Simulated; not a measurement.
Reactions of `O=C(O)[CH2][GeH3]`.

Computed with an electronic-structure code on PBE0-D4/def2-TZVP structures; ΔE is electronic, products minus reactants. CBS: MP2 limit from def2 TZ/QZ plus the TZ coupled-cluster correction, frozen cores. This one scheme is used for every species. DFT in def2-TZVPP. For Ge outer-core shells are correlated without core-valence functions, which leaves a few kJ/mol of doubt a bond. Scalar relativity is left out up to krypton. One conformer a species, not always the lowest.

```json
{"reaction": "`O=C(O)[CH2][GeH3]` + H₂O → `[OH][GeH3]` + `CC(=O)O`", "ωB97M-V (kJ/mol)": "-33", "HF/CBS(def2) (kJ/mol)": "-54", "PBE0-D4 (kJ/mol)": "-27", "CCSD(T)/CBS(def2) (kJ/mol)": "-25"}
{"reaction": "`O=C(O)[CH2][GeH3]` + H₂S → `S[CH2][GeH3]` + `O=CO`", "ωB97M-V (kJ/mol)": "50", "HF/CBS(def2) (kJ/mol)": "52", "PBE0-D4 (kJ/mol)": "48", "CCSD(T)/CBS(def2) (kJ/mol)": "48"}
{"reaction": "`O=C(O)[CH2][GeH3]` + `CCO` → `OC[CH2][GeH3]` + `CC(=O)O`", "ωB97M-V (kJ/mol)": "6", "HF/CBS(def2) (kJ/mol)": "6", "PBE0-D4 (kJ/mol)": "7", "CCSD(T)/CBS(def2) (kJ/mol)": "5"}
{"reaction": "`O=C(O)[CH2][GeH3]` + `[NH2][GeH2][F]` → `[F][GeH2][NH][GeH3]` + `CC(=O)O`", "ωB97M-V (kJ/mol)": "-18", "HF/CBS(def2) (kJ/mol)": "-32", "PBE0-D4 (kJ/mol)": "-16", "CCSD(T)/CBS(def2) (kJ/mol)": "-19"}
{"reaction": "`O=C(O)[CH2][GeH3]` + NH₃ → `N[CH2][GeH3]` + `O=CO`", "ωB97M-V (kJ/mol)": "84", "HF/CBS(def2) (kJ/mol)": "80", "PBE0-D4 (kJ/mol)": "83", "CCSD(T)/CBS(def2) (kJ/mol)": "86"}
{"reaction": "`O=C(O)[CH2][GeH3]` + `N=C=S` → `S=C=[N][GeH3]` + `CC(=O)O`", "ωB97M-V (kJ/mol)": "-61", "HF/CBS(def2) (kJ/mol)": "-93", "PBE0-D4 (kJ/mol)": "-57", "CCSD(T)/CBS(def2) (kJ/mol)": "-61"}
{"reaction": "`O=C(O)[CH2][GeH3]` + `CCO` → `CC[O][GeH3]` + `CC(=O)O`", "ωB97M-V (kJ/mol)": "-36", "HF/CBS(def2) (kJ/mol)": "-52", "PBE0-D4 (kJ/mol)": "-30", "CCSD(T)/CBS(def2) (kJ/mol)": "-34"}
{"reaction": "`O=C(O)[CH2][GeH3]` + `O[SiH3]` → `O=C(O)O[SiH3]` + `[CH3][GeH3]`", "ωB97M-V (kJ/mol)": "-14", "HF/CBS(def2) (kJ/mol)": "-24", "PBE0-D4 (kJ/mol)": "-14", "CCSD(T)/CBS(def2) (kJ/mol)": "-6"}
{"reaction": "`O=C(O)[CH2][GeH3]` + CH₄ → `CCC(=O)O` + GeH₄", "ωB97M-V (kJ/mol)": "32", "HF/CBS(def2) (kJ/mol)": "24", "PBE0-D4 (kJ/mol)": "33", "CCSD(T)/CBS(def2) (kJ/mol)": "36"}
{"reaction": "`O=C(O)[CH2][GeH3]` + `FC[SiH3]` → `F[CH]([SiH3])[GeH3]` + `CC(=O)O`", "ωB97M-V (kJ/mol)": "9", "HF/CBS(def2) (kJ/mol)": "15", "PBE0-D4 (kJ/mol)": "9", "CCSD(T)/CBS(def2) (kJ/mol)": "9"}
```

Largest T1 diagnostic: 0.019, for `N=C=S`.

Wall-clock times of runs on species here (3 to 12 atoms): PBE0-D4/def2-TZVPP single point (24 runs), 0.2 to 4.9 s each on 2 to 4 threads; wB97M-V/def2-TZVPP single point (24 runs), 0.55 to 19 s each on 2 to 4 threads; CCSD(T)/def2-TZVPP single point (24 runs), 0.3 s to 4.1 min each on 2 to 4 threads, plus one NVIDIA H100 GPU for 3 of the runs; PBE0-D4/def2-TZVP vibrational analysis (21 runs), 0.8 s to 2.9 min each on 2 to 4 threads, plus one NVIDIA H100 GPU for one of the runs. They ran on various AMD EPYC, Arm Neoverse and Intel Xeon processors (where recorded). Some hosts and some GPUs were shared, so the times are rough. The program was a development build.
